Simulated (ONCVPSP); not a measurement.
neptunium: excitation energies, all-electron against ONCV

```
Element                 : neptunium
Generator               : ONCVPSP 4.0.1
Type                    : optimised norm-conserving Vanderbilt (ONCV)
Functional              : PW91
Relativity              : scalar-relativistic
Frozen core             : [Xe] 4f14 5d10
Valence charge          : 15
Reference configuration : 5f4 6s2 6p6 6d1 7s2
Partial waves           : 6s+7s: rc 3.28 bohr, ncon 4, nbas 7, qcut 4.2 1/bohr, 2 projectors; 6p: rc 2.90 bohr, ncon 4, nbas 7, qcut 4 1/bohr, 2 projectors, debl 3.4 Ha; 6d: rc 2.90 bohr, ncon 4, nbas 8, qcut 3 1/bohr, 2 projectors, debl 1.2 Ha; 5f: rc 1.85 bohr, ncon 3, nbas 8, qcut 8.5 1/bohr, 3 projectors, debl 1.5 Ha
Local potential         : polynomial inside 1.80 bohr (lpopt 5, dvloc0 2 Ha)
Core correction         : none
```

Energies are relative to the spin-unpolarised reference configuration 5f4 6s2 6p6 6d1 7s2; without spin polarisation the order of configurations can differ from experiment. Not all tests gave a result: 1 of 4 tests not solved or not reliable.

```
valence configuration  charge  ΔE all-electron (eV)  error AE − PS (meV)
  5f4 6s2 6p6 6d1 7s1      +1                 6.865                 -4.6
  5f4 6s2 6p6 6d1 7s0      +2                19.154                  -14
  5f5 6s2 6p6 6d0 7s2       0                -0.975                  +12
```

Timing: the ONCVPSP run behind this took 8.9 s of wall time on one thread (processor not recorded).
